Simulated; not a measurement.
Program: an electronic-structure code.

Input file:

```yaml
crystal:
  periodic: [false, false, false]
  atoms:
    - { symbol: Al, position_ang: [-0.6309, 0.3799, -0.2521] }
    - { symbol: Si, position_ang: [1.3315, -1.4236, 0.2362] }
    - { symbol: "N", position_ang: [-1.2421, -0.7842, -1.3967] }
    - { symbol: H, position_ang: [-0.1543, -1.392, -0.913] }
    - { symbol: C, position_ang: [-0.7166, 2.167, 0.6725] }
    - { symbol: H, position_ang: [1.0049, -2.8225, 0.5848] }
    - { symbol: H, position_ang: [2.3623, -1.5377, -0.816] }
    - { symbol: H, position_ang: [2.1073, -0.989, 1.4129] }
    - { symbol: H, position_ang: [-1.8313, -1.2237, -2.0889] }
    - { symbol: H, position_ang: [-1.6457, 2.6903, 0.4015] }
    - { symbol: H, position_ang: [0.1101, 2.8322, 0.3913] }
    - { symbol: H, position_ang: [-0.6952, 2.1032, 1.7675] }
magnetization:
  spin_polarized: true
basis:
  gaussian: { orbitals: STO-3G }
hamiltonian:
  xc: pbe
md:
  timestep: 0.5
  n_steps: 25
  ensemble: NVE
  temperature: 1000.0
  initial_velocities: maxwell_boltzmann
  seed: 184736
```

Run as:

```bash
$ dft run input.yaml --threads 1 --pin off --max-ram 2048MiB --backend cpu --events-out ev --progress --plain --runs-dir out
```

Q: Does this input run?

A: The input was rejected before any iteration.

```
Error: YAML parse error: error: line 25 column 13: unknown variant `NVE`, expected one of nve, nve_milne, nvt_langevin, nvt_nose_hoover, npt_langevin
  --> <input>:25:13
   |
23 |   timestep: 0.5
24 |   n_steps: 25
25 |   ensemble: NVE
   |             ^ unknown variant `NVE`, expected one of nve, nve_milne, nvt_langevin, nvt_nose_hoover, npt_langevin
26 |   temperature: 1000.0
27 |   initial_velocities: maxwell_boltzmann
```

Time and hardware: the PBE/STO-3G dynamics run behind this (12 atoms in its input) lasted 0.02 s of wall time on one thread of Intel Xeon Platinum 8488C (Sapphire Rapids). The host was shared, so the time is rough. The program was a development build.
